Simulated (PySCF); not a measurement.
# Atomic charges against the basis set

Species: C2H4BBrF2.
Numbering: `[F:1][B:2]([F:3])[CH2:4][CH2:5][Br:6]` (hydrogens: H7, H8 on C4; H9, H10 on C5)

PBE0 throughout (PySCF), one geometry, spherical d and f functions. One conformer (not necessarily the lowest) at the PBE0-D3(BJ)/def2-SVP geometry, without solvent, vibrations or thermal averaging. The calculation is non-relativistic, for bromine too. Atoms taken as equivalent share a column and are averaged.

Mulliken charges (e):

| basis | functions | F1/F3 | B2 | C4 | C5 | Br6 | H7/H8 | H9/H10 |
| --- | --- | --- | --- | --- | --- | --- | --- | --- |
| STO-3G | 47 | -0.120 | +0.376 | -0.264 | -0.183 | -0.056 | +0.087 | +0.097 |
| pcSseg-0 | 78 | -0.313 | +1.007 | -0.892 | -0.743 | +0.060 | +0.288 | +0.309 |
| 6-31G | 80 | -0.291 | +0.766 | -0.574 | -0.589 | +0.054 | +0.226 | +0.236 |
| 6-31G* | 110 | -0.253 | +0.687 | -0.572 | -0.415 | -0.091 | +0.221 | +0.228 |
| cc-pVDZ | 117 | -0.090 | +0.246 | -0.147 | -0.171 | -0.109 | +0.078 | +0.102 |
| def2-SVP | 122 | -0.102 | +0.258 | -0.171 | -0.130 | -0.140 | +0.090 | +0.103 |
| aug-cc-pVDZ | 187 | -0.434 | +0.943 | +0.685 | -0.116 | +0.218 | -0.220 | -0.211 |
| def2-TZVP | 227 | -0.230 | +0.501 | -0.346 | -0.163 | -0.138 | +0.151 | +0.152 |
| cc-pVTZ | 249 | -0.179 | +0.380 | -0.249 | -0.152 | -0.135 | +0.127 | +0.131 |

IAO charges (e):

```
      basis  functions   F1/F3      B2      C4      C5     Br6   H7/H8  H9/H10
     STO-3G         47  -0.159  +0.467  -0.422  -0.331  +0.026  +0.149  +0.140
   pcSseg-0         78  -0.285  +0.687  -0.464  -0.308  -0.057  +0.182  +0.173
      6-31G         80  -0.297  +0.707  -0.463  -0.300  -0.072  +0.184  +0.176
     6-31G*        110  -0.308  +0.751  -0.461  -0.268  -0.086  +0.175  +0.165
    cc-pVDZ        117  -0.305  +0.737  -0.458  -0.268  -0.081  +0.175  +0.164
   def2-SVP        122  -0.303  +0.736  -0.455  -0.264  -0.076  +0.173  +0.160
aug-cc-pVDZ        187  -0.313  +0.751  -0.467  -0.270  -0.086  +0.180  +0.168
  def2-TZVP        227  -0.318  +0.765  -0.471  -0.275  -0.080  +0.180  +0.168
    cc-pVTZ        249  -0.317  +0.763  -0.471  -0.277  -0.080  +0.180  +0.169
```

Hirshfeld charges (e):

```json
{"basis": "STO-3G", "functions": "47", "F1/F3": "-0.063", "B2": "+0.210", "C4": "-0.089", "C5": "+0.037", "Br6": "-0.121", "H7/H8": "+0.021", "H9/H10": "+0.023"}
{"basis": "pcSseg-0", "functions": "78", "F1/F3": "-0.131", "B2": "+0.309", "C4": "-0.139", "C5": "-0.029", "Br6": "-0.066", "H7/H8": "+0.051", "H9/H10": "+0.043"}
{"basis": "6-31G", "functions": "80", "F1/F3": "-0.132", "B2": "+0.301", "C4": "-0.129", "C5": "-0.025", "Br6": "-0.097", "H7/H8": "+0.055", "H9/H10": "+0.051"}
{"basis": "6-31G*", "functions": "110", "F1/F3": "-0.127", "B2": "+0.301", "C4": "-0.128", "C5": "-0.019", "Br6": "-0.114", "H7/H8": "+0.054", "H9/H10": "+0.052"}
{"basis": "cc-pVDZ", "functions": "117", "F1/F3": "-0.121", "B2": "+0.297", "C4": "-0.147", "C5": "-0.036", "Br6": "-0.076", "H7/H8": "+0.054", "H9/H10": "+0.049"}
{"basis": "def2-SVP", "functions": "122", "F1/F3": "-0.127", "B2": "+0.311", "C4": "-0.151", "C5": "-0.037", "Br6": "-0.073", "H7/H8": "+0.054", "H9/H10": "+0.049"}
{"basis": "aug-cc-pVDZ", "functions": "187", "F1/F3": "-0.134", "B2": "+0.327", "C4": "-0.161", "C5": "-0.059", "Br6": "-0.053", "H7/H8": "+0.057", "H9/H10": "+0.051"}
{"basis": "def2-TZVP", "functions": "227", "F1/F3": "-0.138", "B2": "+0.330", "C4": "-0.155", "C5": "-0.052", "Br6": "-0.063", "H7/H8": "+0.056", "H9/H10": "+0.052"}
{"basis": "cc-pVTZ", "functions": "249", "F1/F3": "-0.135", "B2": "+0.326", "C4": "-0.154", "C5": "-0.051", "Br6": "-0.067", "H7/H8": "+0.056", "H9/H10": "+0.051"}
```

ESP-fitted charges (e):

| basis | functions | F1/F3 | B2 | C4 | C5 | Br6 | H7/H8 | H9/H10 |
| --- | --- | --- | --- | --- | --- | --- | --- | --- |
| STO-3G | 47 | -0.190 | +0.582 | -0.382 | +0.034 | -0.156 | +0.094 | +0.057 |
| pcSseg-0 | 78 | -0.384 | +0.961 | -0.360 | -0.178 | -0.148 | +0.112 | +0.134 |
| 6-31G | 80 | -0.376 | +0.924 | -0.320 | -0.205 | -0.155 | +0.108 | +0.146 |
| 6-31G* | 110 | -0.281 | +0.671 | -0.079 | -0.367 | -0.132 | +0.057 | +0.177 |
| cc-pVDZ | 117 | -0.280 | +0.653 | -0.058 | -0.368 | -0.113 | +0.053 | +0.170 |
| def2-SVP | 122 | -0.299 | +0.708 | -0.086 | -0.348 | -0.111 | +0.055 | +0.163 |
| aug-cc-pVDZ | 187 | -0.305 | +0.723 | -0.139 | -0.327 | -0.127 | +0.072 | +0.167 |
| def2-TZVP | 227 | -0.317 | +0.761 | -0.161 | -0.292 | -0.128 | +0.071 | +0.155 |
| cc-pVTZ | 249 | -0.309 | +0.743 | -0.160 | -0.293 | -0.128 | +0.072 | +0.156 |

Some averages cover members that differ in this geometry, most widely: F1/F3, Mulliken in aug-cc-pVDZ -0.491 to -0.377; H7/H8, Mulliken in aug-cc-pVDZ -0.237 to -0.204 e.

Q: Which scheme is steadiest as the basis changes?

A: Largest range over the bases for any column: Hirshfeld 0.12 e, IAO 0.30 e, ESP-fitted 0.40 e, Mulliken 1.58 e. Hirshfeld charges move least and Mulliken charges most, counted in e. Without the minimal STO-3G basis the ranges are Hirshfeld 0.06, IAO 0.08, ESP-fitted 0.31, Mulliken 1.58 e.

Q: How much do the charges still move between the two largest bases, def2-TZVP and cc-pVTZ?

A: At most, over all atoms: Mulliken 0.121 e, IAO 0.002 e, Hirshfeld 0.004 e, ESP-fitted 0.018 e.

Q: What do the same runs give for the total energy, the frontier levels and the dipole moment?

A: 
```csv
basis,energy (Eh),HOMO (eV),LUMO (eV),μ (D)
STO-3G,-2844.6598,-4.84,3.80,1.61
pcSseg-0,-2873.2783,-7.93,-0.08,0.45
6-31G,-2876.3773,-7.99,-0.12,0.50
6-31G*,-2876.5143,-7.90,0.08,0.92
cc-pVDZ,-2876.8141,-7.88,0.05,0.59
def2-SVP,-2876.2906,-7.87,0.05,0.52
aug-cc-pVDZ,-2876.8362,-8.06,-0.52,0.59
def2-TZVP,-2876.9575,-8.04,-0.21,0.55
cc-pVTZ,-2876.9909,-8.03,-0.19,0.58
```

The dipole is fixed by the density alone, so its range of 1.16 D shows that the density itself changes with the basis, not only its division among atoms.

Cost: 9 timed runs behind this (inputs of 10 atoms) took 4.5 to 39 s of wall time each (median 12 s), on one thread of Arm Neoverse V1. Of these: PBE0/STO-3G NMR shielding, 4.5 s; PBE0/6-31G NMR shielding, 8.8 s; PBE0/6-31G* NMR shielding, 12 s; PBE0/cc-pVDZ NMR shielding, 13 s; PBE0/aug-cc-pVDZ NMR shielding, 25 s; PBE0/cc-pVTZ NMR shielding, 39 s. The times give a sense of scale, and aren't a controlled comparison. The hosts were shared with other jobs, which can slow a run.
